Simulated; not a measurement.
Species: the neptunium ion Np28+. Configuration: [Kr] 4d10 4f14 5s2 5p3 (the NIST ground configuration). All-electron calculation, Dirac Kohn-Sham, LB94 model potential, spin-unpolarised, spherical densities, finite nucleus; open shells fill j = l - 1/2 first; Fermi nuclear charge, rms radius 5.7436 fm. Program: a radial shooting solver on a logarithmic mesh with Libxc functionals.

Normalised radial functions P(r) = r R(r) (large component), r in bohr:

r	4f7/2
0.001759	0.0000
0.002272	0.0000
0.002958	0.0000
0.003852	0.0000
0.005016	0.0000
0.006531	0.0001
0.008437	0.0002
0.01099	0.0005
0.01431	0.0013
0.01863	0.0035
0.02426	0.0087
0.03133	0.0207
0.0408	0.0482
0.05312	0.1068
0.06917	0.2218
0.08936	0.4178
0.1164	0.7307
0.1515	1.1389
0.1973	1.5448
0.2569	1.7837
0.3318	1.7225
0.4321	1.3477
0.5626	0.8126
0.7326	0.3514
0.954	0.0981
1.232	0.0163
1.605	0.0012
2.089	0.0000

4f7/2: eigenvalue -1132.1 eV, 0 radial nodes, <r> = 0.340 bohr, 90 % of the charge inside 0.521 bohr.

The run behind this needed 0.29 s (wall time) on one thread (processor not recorded).
